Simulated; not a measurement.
Two structures of C$_{2}$H$_{5}$AlCl$_{2}$, closed shell, reached by relaxing down either side of one saddle point (PBE0-D4/def2-TZVP). Energies are electronic, without zero-point energy. Program: an electronic-structure code. Basis: def2-TZVPP and def2-QZVPP. Cores are frozen in the correlated methods. Extrapolation: Hartree–Fock as exp(−7.88 √X), correlation as X^−2.97. First:

```xyz
10
angstrom
Al 0.1744 -1.3376 0.3076
H 1.6913 -1.5423 -0.0554
Cl -1.2777 -2.1321 -1.0058
Cl -0.3538 -1.2364 2.3510
C -0.6868 1.0575 -0.0961
C 0.6068 1.0059 -0.4307
H -1.4662 0.8559 -0.8219
H -1.0000 1.3130 0.9096
H 0.9232 0.7794 -1.4437
H 1.3887 1.2367 0.2856
```

Second:

Al1  (-0.798, -1.280, 0.577)
H2  (1.741, 0.197, -0.608)
Cl3  (-0.121, -2.825, -0.660)
Cl4  (-2.177, -1.795, 2.063)
C5  (-0.182, 0.546, 0.364)
C6  (0.832, 0.785, -0.754)
H7  (-1.074, 1.169, 0.222)
H8  (0.223, 0.861, 1.333)
H9  (0.430, 0.507, -1.731)
H10  (1.126, 1.837, -0.808)
(Å)

(1) Which bonds change from the first to the second?

(2) Give the saddle point's structure and its height above each. (An estimate is asked for; the value comes from the calculation.)

T1 diagnostic: at most 0.013. The start structure is not quite a true minimum (one mode of 50i cm⁻¹).

Results:

(1) AlHCl₂ ([Cl][AlH][Cl]) + C₂H₄ (C=C) → C₂H₅AlCl₂ ([CH3][CH2][Al]([Cl])[Cl]); bonds formed: Al1–C5, H2–C6; bonds broken: Al1–H2.

(2) By the calculation: 0.796 eV above the first and 1.766 eV above the second (CCSD(T) at an estimated basis limit (MP2 extrapolated from triple and quadruple zeta, plus CCSD(T) − MP2 in triple zeta)).
```csv
atom,x (Å),y (Å),z (Å)
Al1,-0.2054,-1.1098,0.3512
H2,1.3445,-0.8163,-0.1493
Cl3,-1.1981,-2.3644,-1.0094
Cl4,-0.2629,-1.4507,2.4228
C5,-0.6333,0.8990,-0.0670
C6,0.7180,0.7833,-0.4037
H7,-1.3761,0.8907,-0.8559
H8,-0.9041,1.3521,0.8793
H9,1.0264,0.6811,-1.4380
H10,1.4909,1.1351,0.2702
```

Labels in which every atom is bracketed show which atoms are joined, not bond orders.

For scale, one of the runs: CCSD(T)/def2-TZVPP, 258 basis functions, launched by `dft run in.yaml --threads 4 --pin off --events-out ev --progress --plain --max-ram 9574MiB`. Time: 87 s of wall clock on 4 CPU threads of an Intel Xeon Platinum 8488C; the host was shared. Peak host memory: 5.5 GiB.
